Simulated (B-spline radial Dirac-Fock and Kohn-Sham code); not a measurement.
## Compton profile of Ra⁴⁰⁺

System: radium as Ra⁴⁰⁺, configuration [Kr] 4d10 4f2.

These are calculated numbers from a radial atomic solver; the model is the impulse approximation on Dirac-Fock densities. pz is in atomic units of momentum; subshell profiles are per electron, for a selection of subshells; open shells are spread over both j values by their weights.

```csv
pz,J total,J 4s1/2,J 4d5/2,J 4f5/2,J 4f7/2
3.3,1.892,0.0528,0.0563,0.0426,0.0430
4.6,1.687,0.0283,0.0523,0.0422,0.0426
6.3,1.363,0.0151,0.0408,0.0398,0.0400
8.6,0.9646,0.0136,0.0210,0.0319,0.0319
12,0.6128,0.00852,0.00535,0.0171,0.0168
16,0.4037,0.00244,0.00293,0.00636,0.00616
22,0.2278,0.00142,0.00240,0.00126,0.00119
31,0.1050,0.000730,0.000815,0.000126,0.000115
42,0.04752,0.000130,0.000167,1.11e-05,9.63e-06
```

**Question.** What is the peak value J(0), and which subshell contributes most to it?

**Answer.** J(0) = 2.108. The 4d5/2 subshell gives the largest part, 16 %.

Mean momentum ⟨p⟩ by subshell (a.u.): 1s1/2 102, 2s1/2 36.5, 2p1/2 47.5, 2p3/2 39.2, 3s1/2 18.3, 3p1/2 21.8, 3p3/2 19.4, 3d3/2 23.3, 3d5/2 22.5, 4s1/2 10.5, 4p1/2 11.9, 4p3/2 11.0, 4d3/2 12.4, 4d5/2 12.1, 4f5/2 13.4, 4f7/2 13.3.
